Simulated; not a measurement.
Reactions of C7H14O (`CCCCCCC=O`).

Isolated molecules relaxed with PBE0-D4/def2-TZVP; ΔE leaves out vibrations. CCSD(T)/CBS adds triple-zeta CCSD(T) − MP2 to the extrapolated MP2 energy (def2 sets, frozen cores). This one scheme is used for every species, atoms too. For atomizations the MP2-based limit and the directly extrapolated one differ by several kJ/mol either way, and by 10 to 25 for some Ge, Se and Sn compounds, so smaller differences from it don't rank the levels. DFT in def2-TZVPP. No spin–orbit coupling; open shells (•) take unrestricted orbitals. Spin–orbit coupling would lower the free atoms: a little for C, O. def2 core potentials past Kr. For Te outer-core shells are correlated without core-valence functions, so the limit isn't a true one: a few kJ/mol of doubt a bond, and 10 to 20 or more in all where bonds break to atoms. Each species was taken in one conformer, which may not be the lowest.

```csv
reaction,PBE-D4 (eV),MP2/CBS(def2) (eV)
`CCCCCCC=O` → 7 C• + 14 H• + O•,95.21,94.33
`CCCCCCC=O` + H₂ → `CCCC=O` + `CCC`,-0.66,-0.58
`CCCCCCC=O` + `[OH][AlH2]` → `CCC[O][AlH2]` + `CCCC=O`,0.38,0.56
`CCCCCCC=O` + `[AlH2][NH][SiH3]` → `CC[N]([AlH2])[SiH3]` + `CCCCC=O`,0.32,0.42
`CCCCCCC=O` + `CCCCC(=O)O` → `CCCCC(=O)OCCC` + `CCCC=O`,0.26,0.36
`CCCCCCC=O` + NH₃ → `NCCC=O` + `CCCC`,0.34,0.46
`CCCCCCC=O` + `CC` → `CCCCCCCC=O` + CH₄,-0.07,-0.08
`CCCCCCC=O` + H₂Te → `O=C[TeH]` + `CCCCCC`,-0.19,-0.06
`CCCCCCC=O` + `CCCCCC` → `CCCCCCCCCCCC` + `C=O`,0.45,0.39
`CCCCCCC=O` + H₂O → `O=CCO` + `CCCCC`,0.34,0.57
```

(1) Give the CCSD(T)/CBS values in the same order. (An estimate is asked.)

Largest T1 diagnostic: 0.016, for `O=C[TeH]`.

## Answers

(1) The program gave: 93.13, -0.63, 0.48, 0.41, 0.31, 0.41, -0.07, -0.01, 0.38, 0.50 eV.

Wall times of runs on species here (2 to 38 atoms): PBE0-D4/def2-TZVPP single point (25 runs), 0.05 to 12 s each on 2 to 11 threads, plus one NVIDIA H100 GPU for 8 of the runs; PBE0-D4/def2-TZVP vibrational analysis (17 runs), 0.15 s to 5.6 min each on 2 to 4 threads. They ran on various AMD EPYC and Arm Neoverse processors (where recorded). Some hosts and some GPUs were shared with other jobs. The program was a development build.
